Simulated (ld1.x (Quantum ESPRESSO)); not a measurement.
## Reading a pseudo-wave (plutonium)

Columns: radius, all-electron u(r) and pseudo u(r) of the 5f shell (level -5.17 eV) of plutonium in the configuration [Xe] 4f14 5d10 5f5 6s2 6p6 6d1 7s2 7p0; PBEsol, scalar-relativistic, TM scheme, ld1.x (Quantum ESPRESSO) 7.5.

```csv
r (bohr),all-electron,pseudo
0.123,0.2619,-0.0027
0.245,0.4563,-0.0379
0.368,0.1706,-0.1566
0.490,-0.2423,-0.3671
0.613,-0.5816,-0.6160
0.735,-0.7933,-0.8174
0.858,-0.8977,-0.9271
0.980,-0.9256,-0.9494
1.103,-0.9063,-0.9180
1.225,-0.8606,-0.8636
1.348,-0.8008,-0.8011
1.470,-0.7362,-0.7362
1.593,-0.6706,-0.6706
1.715,-0.6079,-0.6079
1.838,-0.5485,-0.5485
1.960,-0.4943,-0.4943
2.083,-0.4444,-0.4444
2.205,-0.3996,-0.3996
2.328,-0.3590,-0.3590
2.450,-0.3230,-0.3230
2.573,-0.2905,-0.2905
2.695,-0.2618,-0.2618
2.818,-0.2359,-0.2359
2.940,-0.2131,-0.2131
3.063,-0.1925,-0.1925
3.185,-0.1742,-0.1742
```

(1) How many radial nodes do the two functions have?

(2) At about which radius was the pseudo-wave matched?

(3) Is the pseudo-wave norm-conserving?

Answers

(1) The all-electron 5f function has n − l − 1 = 1; the pseudo-wave has 0, since the states of the same l below it are removed with the core.

(2) 1.50 bohr. The columns agree to 0.0005 from 1.35 bohr on; several derivatives are matched, so the curves merge somewhat inside the radius.

(3) Yes: the TM scheme keeps the norm inside the radius equal to the all-electron one, which fixes the energy derivative of the logarithmic derivative at the level.

Timing: the calculation behind this needed 4.4 s of wall time on one thread (processor not recorded).
